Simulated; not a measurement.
Reactions of CH$_{3}$GaO, SMILES `O=[CH][GaH2]`.

Computed with an electronic-structure code on PBE0-D4/def2-TZVP structures; ΔE is electronic, products minus reactants. CCSD(T)/CBS adds triple-zeta CCSD(T) − MP2 to the extrapolated MP2 energy (def2 sets, frozen cores). This one scheme is used for every species, atoms too. Functionals use def2-TZVPP. Open shells (•) are unrestricted, without spin–orbit coupling. Spin–orbit coupling would lower the free atoms: a little for C, O; clearly for Ga. Elements past krypton have def2 core potentials. Bonds to Ga, Ge, Sb are less sure, by a few kJ/mol each and by 10 to 20 or more in all where they break to atoms, as the def2 sets lack core-valence functions. Scalar relativity is left out up to krypton. One conformer a species, not always the lowest. Close contacts that the SMILES don't draw, and that count in the energies: O···Ga 2.33 Å in `C[B]([GaH2])CO`.

```tsv
reaction	CCSD(T)/CBS(def2) (kJ/mol)
`O=[CH][GaH2]` + `[NH2][AlH2]` → `[NH2][AlH][GaH2]` + `C=O`	-45
`O=[CH][GaH2]` + `CBCO` → `C[B]([GaH2])CO` + `C=O`	-32
`O=[CH][GaH2]` + `[OH][GeH3]` → `O=C[O][GeH3]` + `[GaH3]`	?
`O=[CH][GaH2]` + `[OH][SbH2]` → `[GaH2][O][SbH2]` + `C=O`	-105
`O=[CH][GaH2]` + `OCO` → `O=COCO` + `[GaH3]`	-63
`O=[CH][GaH2]` + `N#CO` → `N#C[O][GaH2]` + `C=O`	?
`O=[CH][GaH2]` + `[SiH3]N[SiH3]` → `[SiH3][N]([SiH3])[GaH2]` + `C=O`	?
`O=[CH][GaH2]` → C• + Ga• + 3 H• + O•	1901
`O=[CH][GaH2]` + CH₃NH₂ → `C[NH][GaH2]` + `C=O`	-84
```

(1) Fill in the missing values. (An estimate is asked.)

Largest T1 diagnostic: 0.017, for `O=[CH][GaH2]`.

## Answers

(1) The calculation gave: `O=[CH][GaH2]` + `[OH][GeH3]` → `O=C[O][GeH3]` + `[GaH3]`: -69.8 kJ/mol; `O=[CH][GaH2]` + `N#CO` → `N#C[O][GaH2]` + `C=O`: -128.8 kJ/mol; `O=[CH][GaH2]` + `[SiH3]N[SiH3]` → `[SiH3][N]([SiH3])[GaH2]` + `C=O`: -94.1 kJ/mol.

Wall times of runs on species here (4 to 13 atoms): PBE0-D4/def2-TZVPP single point (19 runs), 0.35 to 6 s each on 2 to 4 threads, plus one NVIDIA H100 GPU for one of the runs; PBE0-D4/def2-TZVP vibrational analysis (18 runs), 4 s to 4.2 min each on 2 to 4 threads, plus one NVIDIA H100 GPU for one of the runs. They ran on various AMD EPYC, Arm Neoverse and Intel Xeon processors (where recorded). Some hosts and some GPUs were shared, and the program was a development build.
